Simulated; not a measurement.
Reactions of `OB[TeH]`.

Gas-phase electronic energies from the program, PBE0-D4/def2-TZVP geometries. CCSD(T)/CBS adds triple-zeta CCSD(T) − MP2 to the extrapolated MP2 energy (def2 sets, frozen cores). This one scheme is used for every species. Functionals use def2-TZVPP. def2 core potentials past Kr. For Se, Te outer-core shells are correlated without core-valence functions, which leaves a few kJ/mol of doubt a bond. Scalar relativity is left out up to krypton. Each species was taken in one conformer, which may not be the lowest.

| reaction | CCSD(T)/CBS(def2) (kJ/mol) |
| --- | --- |
| `OB[TeH]` + `O[SiH2]F` → `O[SiH](F)[TeH]` + `BO` | -7 |
| `OB[TeH]` + `F[SiH](F)Cl` → `OB[Si](F)(F)Cl` + H₂Te | ? |
| `OB[TeH]` + `CC` → `CC[TeH]` + `BO` | 85 |
| `OB[TeH]` + HCl → `OBCl` + H₂Te | ? |
| `OB[TeH]` + `OBF` → `OBOBF` + H₂Te | -59 |
| `OB[TeH]` + `C#CF` → `FC#C[TeH]` + `BO` | ? |
| `OB[TeH]` + `BC` → `CBBO` + H₂Te | 81 |
| `OB[TeH]` + `[SiH3]N[SiH3]` → `OBN([SiH3])[SiH3]` + H₂Te | -62 |
| `OB[TeH]` + `CC[SeH]` → `CC([SeH])[TeH]` + `BO` | 83 |

**Question.** Fill in the missing values. (An estimate is asked.)

**Answer.** The calculation gave: `OB[TeH]` + `F[SiH](F)Cl` → `OB[Si](F)(F)Cl` + H₂Te: +75.2 kJ/mol; `OB[TeH]` + HCl → `OBCl` + H₂Te: -45.6 kJ/mol; `OB[TeH]` + `C#CF` → `FC#C[TeH]` + `BO`: +76.9 kJ/mol.

Largest T1 diagnostic: 0.014, for `OBOBF`.

Wall times of runs on species here (2 to 13 atoms): PBE0-D4/def2-TZVPP single point (21 runs), 0.2 to 8.5 s each; PBE0-D4/def2-TZVP vibrational analysis (20 runs), 1.5 s to 4.3 min each. They ran on 2 to 4 threads of various AMD EPYC, Arm Neoverse and Intel Xeon processors (where recorded). Some hosts were shared with other jobs. The program was a development build.
